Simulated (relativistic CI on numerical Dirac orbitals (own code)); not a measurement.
**Energy levels of Rn⁸⁵⁺**

These numbers are calculated, not measured: Dirac equation for one electron, model QED (radiative potential, 1s self-energy scaled to tabulated hydrogen-like ionisation energies) (own radial code, finite nucleus).

CI space: 1s, 2s, 2p, 3s, 3p, 3d, 4s, 4p, 4d, 4f, 5s, 5p, 5d, 5f, 5g, 6s, 6p, 6d. Levels of other configurations are missing.

The lowest level is 1s 2S_1/2, with 100 % of that term; Hund's rules for 1s give 2S with J = 1/2, in agreement.

| No. | Configuration | Term | J | E (eV) | % | Landé g | Lifetime (s) |
| --- | --- | --- | --- | --- | --- | --- | --- |
| 1 | 1s | 2S | 1/2 | 0 | 100 | 1.708 |  |
| 2 | 2p | 2P° | 1/2 | 83732 | 100 | 0.590 | 2.79e-17 |
| 3 | 2s | 2S | 1/2 | 83782 | 100 | 1.926 |  |
| 4 | 2p | 2P° | 3/2 | 87042 | 100 | 1.280 | 3.25e-17 |
| 5 | 3p | 2P° | 1/2 | 100289 | 100 | 0.633 | 1.01e-16 |
| 6 | 3s | 2S | 1/2 | 100304 | 100 | 1.969 | 1.32e-15 |
| 7 | 3d | 2D | 3/2 | 101274 | 100 | 0.775 | 2.33e-16 |
| 8 | 3p | 2P° | 3/2 | 101276 | 100 | 1.310 | 1.03e-16 |
| 9 | 3d | 2D | 5/2 | 101537 | 100 | 1.178 | 2.72e-16 |
| 10 | 4p | 2P° | 1/2 | 105938 | 100 | 0.648 | 2.45e-16 |
| 11 | 4s | 2S | 1/2 | 105944 | 100 | 1.984 | 2.05e-15 |
| 12 | 4d | 2D | 3/2 | 106349 | 100 | 0.786 | 5.27e-16 |
| 13 | 4p | 2P° | 3/2 | 106350 | 100 | 1.321 | 2.37e-16 |
| 14 | 4f | 2F° | 5/2 | 106461 | 100 | 0.844 | 1.23e-15 |
| 15 | 4d | 2D | 5/2 | 106461 | 100 | 1.188 | 6.20e-16 |
| 16 | 4f | 2F° | 7/2 | 106514 | 100 | 1.131 | 1.29e-15 |
| 17 | 5p | 2P° | 1/2 | 108492 | 100 | 0.655 | 4.84e-16 |
| 18 | 5s | 2S | 1/2 | 108495 | 100 | 1.991 | 3.34e-15 |
| 19 | 5d | 2D | 3/2 | 108700 | 100 | 0.791 | 1.00e-15 |
| 20 | 5p | 2P° | 3/2 | 108701 | 100 | 1.325 | 4.56e-16 |
| 21 | 5f | 2F° | 5/2 | 108758 | 100 | 0.849 | 2.34e-15 |
| 22 | 5d | 2D | 5/2 | 108758 | 100 | 1.192 | 1.18e-15 |
| 23 | 5g | 2G | 7/2 | 108785 | 100 | 0.881 | 4.12e-15 |
| 24 | 5f | 2F° | 7/2 | 108785 | 100 | 1.135 | 2.46e-15 |
| 25 | 5g | 2G | 9/2 | 108801 | 100 | 1.103 | 4.21e-15 |
| 26 | 6p | 2P° | 1/2 | 109855 | 100 | 0.658 | 8.44e-16 |
| 27 | 6s | 2S | 1/2 | 109857 | 100 | 1.994 | 5.25e-15 |
| 28 | 6d | 2D | 3/2 | 109975 | 100 | 0.794 | 1.70e-15 |
| 29 | 6p | 2P° | 3/2 | 109975 | 100 | 1.328 | 7.83e-16 |
| 30 | 6d | 2D | 5/2 | 110008 | 100 | 1.195 | 2.01e-15 |

Energies count from the lowest computed level; ° marks odd parity; lifetimes are radiative, by E1, M1, E2, M2 decay to levels of this space only; some are left blank where a channel outside the calculation adds to the decay or the decay crosses a small, uncertain gap.

A run of the calculation behind this took 2 s (wall time) on one thread (processor not recorded).
